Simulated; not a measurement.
Consider the ligand exchange at a B–N bond: `BN(B)C` + `[NH2][AlH2]` → `B[NH][AlH2]` + `BNC`.

Program: an electronic-structure code. Geometries: PBE0-D4/def2-TZVP. ΔE: electronic, gas phase. CBS: MP2 limit from def2 TZ/QZ plus the TZ coupled-cluster correction, frozen cores. This one scheme is used for every species. Functionals use def2-TZVPP.

`BN(B)C`:

Cartesian coordinates in Å:
```
B -1.229 0.701 -0.512
N -0.140 -0.049 0.000
B -0.348 -1.342 0.551
C 1.217 0.498 -0.031
H -1.028 1.789 -0.971
H -2.324 0.228 -0.472
H 0.592 -1.952 0.976
H -1.452 -1.791 0.578
H 1.627 0.569 0.977
H 1.209 1.492 -0.476
H 1.877 -0.142 -0.620
```

`[NH2][AlH2]`:

```xyz
6

N    -0.514    0.784   -0.008
Al    0.454   -0.693    0.007
H    -0.161    1.707    0.190
H    -1.499    0.826   -0.215
H     1.993   -0.566    0.356
H    -0.274   -2.058   -0.331
```

`B[NH][AlH2]`:

Cartesian coordinates in Å:
```
B -0.771 -0.928 -0.720
N -0.541 0.281 -0.046
Al 1.028 0.741 0.716
H -1.843 -1.168 -1.203
H 0.128 -1.719 -0.804
H -1.326 0.917 0.001
H 2.230 -0.274 0.621
H 1.095 2.149 1.437
```

`BNC`:

Cartesian coordinates in Å:
```
B 0.921 0.954 -0.474
N 0.211 0.196 0.439
C -0.787 -0.806 0.146
H 0.716 0.794 -1.644
H 1.719 1.749 -0.069
H 0.381 0.328 1.424
H -0.905 -0.883 -0.934
H -0.496 -1.788 0.532
H -1.758 -0.545 0.580
```

```tsv
species	B97M-V energy (Eh)
`BN(B)C`	-146.86478
`[NH2][AlH2]`	-299.57850
`B[NH][AlH2]`	-325.06913
`BNC`	-121.38699
```

Problem. Work out ΔE.

Solution. ΔE = (-325.06913) + (-121.38699) − (-146.86478) − (-299.57850) = -0.01284 Eh = -0.35 eV. CCSD(T)/CBS gives -0.30 eV.

Problem. What do rigid-rotor, harmonic-oscillator terms from PBE0-D4/def2-TZVP frequencies (298.15 K, 1 bar) make of the CCSD(T)/CBS value? (Best estimate.)

Solution. The calculation gave: ΔZPE = +0.04 eV, ΔH = -0.27 eV, ΔS = -1 J/(mol·K), ΔG = -0.27 eV. Modes under 50 cm⁻¹ make the entropy rough.

Largest T1 diagnostic among the species: 0.012.

At CCSD(T), def2-SVP lies −0.13 eV from the extrapolated value and def2-TZVPP −0.02 eV. From BLYP to BHLYP (50 % exact exchange), in def2-TZVPP and without D4, ΔE moves by +0.04 eV.

Wall times of runs on species here (6 to 11 atoms): CCSD(T)/def2-SVP single point (4 runs), 0.6 to 2.6 s each on 2 to 4 threads; B97M-V/def2-TZVPP single point (4 runs), 2.5 to 7 s each on 2 to 4 threads; CCSD(T)/def2-TZVPP single point (4 runs), 5.5 to 15 s each on 2 to 4 threads, plus one NVIDIA H100 GPU for one of the runs; PBE0-D4/def2-TZVP vibrational analysis (4 runs), 28 s to 1.9 min each on 2 to 4 threads. They ran on AMD EPYC 7R13 or Arm Neoverse V2 (where recorded). Some hosts and some GPUs were shared with other jobs. The program was a development build.
